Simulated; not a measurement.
Reactions of C2H7BrGe (`[CH3][GeH2][CH2]Br`).

Program: an electronic-structure code. Geometries: PBE0-D4/def2-TZVP. ΔE: electronic, gas phase. CCSD(T)/CBS is the MP2 limit (def2-TZVPP, def2-QZVPP) plus CCSD(T) − MP2 in def2-TZVPP, frozen cores. This one scheme is used for every species, atoms too. DFT in def2-TZVPP. B3LYP here is the variant with VWN-RPA as its local correlation; programs differ in this. No spin–orbit coupling; open shells (•) take unrestricted orbitals. Spin–orbit coupling would lower the free atoms: clearly for Br. For Br, Ge, Se outer-core shells are correlated without core-valence functions, so the limit isn't a true one: a few kJ/mol of doubt a bond, and 10 to 20 or more in all where bonds break to atoms. Scalar relativity is left out up to krypton. One conformer a species, not always the lowest.

```
                                                        reaction  CCSD(T)/CBS(def2) (kcal/mol)
    `[CH3][GeH2][CH2]Br` → `[CH3][GeH2][Br]` + `[CH2]` (triplet)                          76.4
              `[CH3][GeH2][CH2]Br` → `[CH2]Br`• + `[CH3][GeH2]`•                             ?
        `[CH3][GeH2][CH2]Br` + H₂Se → `[CH3][GeH2][SeH]` + `CBr`                         -17.7
                        `[CH3][GeH2][CH2]Br` → `CCBr` + `[GeH2]`                          43.2
                `[CH3][GeH2][CH2]Br` → Br• + `[CH2][GeH2][CH3]`•                             ?
`[CH3][GeH2][CH2]Br` + `[AlH3]` → `[CH3][GeH2][CH2][AlH2]` + HBr                         -16.9
```

Question: Fill in the missing values. (Estimate.)

Answer: the program gave: `[CH3][GeH2][CH2]Br` → `[CH2]Br`• + `[CH3][GeH2]`•: +83.3 kcal/mol; `[CH3][GeH2][CH2]Br` → Br• + `[CH2][GeH2][CH3]`•: +77.4 kcal/mol.

Largest T1 diagnostic: 0.014, for `[CH2]Br`•.

Wall-clock times of runs on species here (2 to 13 atoms): PBE0-D4/def2-TZVPP single point (14 runs), 0.35 to 7.5 s each; PBE0-D4/def2-TZVP vibrational analysis (12 runs), 1.9 s to 1.7 min each. They ran on 2 to 4 threads of various AMD EPYC and Arm Neoverse processors (where recorded). Some hosts were shared with other jobs. The program was a development build.
